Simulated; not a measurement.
Reaction (formal hydrolysis of the Si–N bond): `CC(C)O[Si]N` + H₂O → `CC(C)O[Si]O` + NH₃

Computed with an electronic-structure code on PBE0-D4/def2-TZVP structures; ΔE is electronic, products minus reactants. CCSD(T)/CBS adds triple-zeta CCSD(T) − MP2 to the extrapolated MP2 energy (def2 sets, frozen cores). This one scheme is used for every species. DFT in def2-TZVPP. HSE06 is defined as in plane-wave codes. Each species was taken in one conformer, which may not be the lowest.

```csv
level,ΔE (kJ/mol),difference from CCSD(T)/CBS
LDA (SPW92),-37.4,1.0
PBE-D4,-38.6,-0.2
revPBE-D4,-36.4,2.0
r2SCAN0-D4,-39.4,-1.0
BHLYP-D4,-41.7,-3.3
ωB97X-V,-41.9,-3.5
ωB97M-V,-42.8,-4.4
PBE-QIDH,-38.9,-0.5
revPBE,-41.1,-2.7
r2SCAN,-41.2,-2.8
HSE06,-38.7,-0.3
CCSD(T)/def2-SVP,-37.0,1.4
SCS-MP2/def2-TZVPP,-41.8,-3.4
CCSD(T)/def2-TZVPP,-41.1,-2.7
HF/def2-QZVPP,-44.7,-6.3
HF/CBS(def2),-44.6,-6.2
CCSD(T)/CBS,-38.4,0
```

Largest T1 diagnostic among the species: 0.013.

Leaving LDA and LC-ωPBE aside and taking each functional with its dispersion term where it has one, the values, not all of them listed here, spread over 8.4 kJ/mol, from B97M-V to revPBE-D4. LDA lies +3.0 kJ/mol from PBE without D4. In def2-TZVPP, CCSD(T) changes the Hartree–Fock value by +3.7 kJ/mol (the triples alone add +0.3 kJ/mol) and MP2 changes it by +4.6 kJ/mol.

CCSD(T)/CBS has its own doubt, a few kJ/mol and more with outer-core shells, so smaller differences from it don't rank the levels.

Wall-clock times of runs on species here (3 to 15 atoms): revPBE-D4/def2-TZVPP single point (4 runs), 0.2 to 3.9 s each; r2SCAN0-D4/def2-TZVPP single point (4 runs), 0.4 to 9.5 s each; B97M-V/def2-TZVPP single point (4 runs), 0.55 to 17 s each; CCSD(T)/def2-TZVPP single point (4 runs), 0.3 s to 30 min each. They ran on 2 to 4 threads of various AMD EPYC and Arm Neoverse processors (where recorded). Some hosts were shared, so the times are rough. The program was a development build.
